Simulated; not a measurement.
`CC[SiH2]N` + `CC[O][AlH][I]` → `CCO[SiH2]N` + `C[CH2][AlH][I]`  (redistribution)

Computed with an electronic-structure code on PBE0-D4/def2-TZVP structures; ΔE is electronic, products minus reactants. CBS: MP2 limit from def2 TZ/QZ plus the TZ coupled-cluster correction, frozen cores. Functionals use def2-TZVPP. B3LYP here is the variant with VWN-RPA as its local correlation; programs differ in this. def2 core potentials past Kr. For I outer-core shells are correlated without core-valence functions, which leaves a few kJ/mol of doubt a bond. Each species was taken in one conformer, which may not be the lowest.

`CC[SiH2]N`:

```xyz
13

C    -0.435   -1.242   -1.439
C    -0.161    0.135   -0.840
Si    0.145    0.088    1.005
N     0.481    1.672    1.594
H    -1.326   -1.698   -0.998
H    -0.596   -1.189   -2.519
H     0.399   -1.927   -1.265
H    -0.997    0.816   -1.030
H     0.714    0.589   -1.321
H     1.228   -0.917    1.253
H    -1.063   -0.381    1.741
H     1.282    2.179    1.251
H     0.329    1.875    2.569
```

`CC[O][AlH][I]`:

Cartesian coordinates in Å:
```
C -0.717 0.876 1.149
C 0.304 0.814 0.036
O -0.126 -0.038 -0.996
Al 0.247 -1.588 -1.508
I 2.007 -2.831 -0.292
H -0.398 1.581 1.921
H -1.686 1.200 0.764
H -0.842 -0.105 1.615
H 1.271 0.482 0.434
H 0.453 1.812 -0.392
H -0.514 -2.205 -2.730
```

`CCO[SiH2]N`:

Cartesian coordinates in Å:
```
C -0.439 -1.861 -1.388
C 0.058 -0.980 -0.269
O -0.631 0.253 -0.299
Si -0.467 1.399 0.870
N 1.083 2.086 1.058
H -0.274 -1.379 -2.354
H -1.508 -2.052 -1.280
H 0.088 -2.818 -1.384
H 1.137 -0.806 -0.373
H -0.099 -1.475 0.700
H -1.427 2.445 0.457
H -0.784 0.791 2.192
H 1.505 2.684 0.368
H 1.760 1.711 1.700
```

`C[CH2][AlH][I]`:

Z-matrix (Å, degrees):
```
C
C 1 1.526
H 1 1.093 2 111.6
H 1 1.094 2 111.8 3 120.4
H 1 1.093 2 111.6 3 -119.2
Al 2 1.950 1 117.6 3 59.0
H 2 1.099 1 110.7 3 -178.4
H 2 1.099 1 110.6 3 -63.3
I 6 2.484 2 119.2 1 -1.3
H 6 1.582 2 124.1 1 178.8
```

| level | ΔE (kJ/mol) | difference from CCSD(T)/CBS |
| --- | --- | --- |
| PBE-D4 | 32.7 | 1.1 |
| r2SCAN-D4 | 33.6 | 2.0 |
| PBE0-D4 | 31.6 | 0.0 |
| ωB97X-V | 32.3 | 0.7 |
| ωB97M-V | 30.6 | -1.0 |
| B2PLYP | 33.0 | 1.4 |
| PBE | 32.2 | 0.6 |
| PBE0 | 31.2 | -0.4 |
| B3LYP | 32.2 | 0.6 |
| HF/def2-TZVPP | 29.9 | -1.7 |
| MP2/def2-TZVPP | 33.5 | 1.9 |
| CCSD/def2-TZVPP | 33.0 | 1.4 |
| CCSD(T)/def2-TZVPP | 33.0 | 1.4 |
| HF/def2-QZVPP | 29.8 | -1.8 |
| SCS-MP2/def2-QZVPP | 32.6 | 1.0 |
| MP2/CBS(def2) | 32.0 | 0.4 |
| CCSD(T)/CBS | 31.6 | 0 |

Largest T1 diagnostic among the species: 0.011.

In def2-TZVPP, CCSD(T) changes the Hartree–Fock value by +3.1 kJ/mol (the triples alone add +0.0 kJ/mol) and MP2 changes it by +3.5 kJ/mol.

CCSD(T)/CBS has its own doubt, a few kJ/mol and more with outer-core shells, so smaller differences from it don't rank the levels.

Wall times of runs on species here (10 to 14 atoms): PBE-D4/def2-TZVPP single point (4 runs), 2.4 to 3.5 s each; r2SCAN-D4/def2-TZVPP single point (4 runs), 4.7 to 7 s each; wB97X-V/def2-TZVPP single point (4 runs), 7.5 to 12 s each; wB97M-V/def2-TZVPP single point (4 runs), 11 to 16 s each; PBE0-D4/def2-TZVP relaxation (4 runs), 20 to 98 s each; CCSD(T)/def2-TZVPP single point (4 runs), 2.2 to 7.2 min each. They ran on 4 threads of Arm Neoverse V1. The hosts were shared, and the program was a development build.
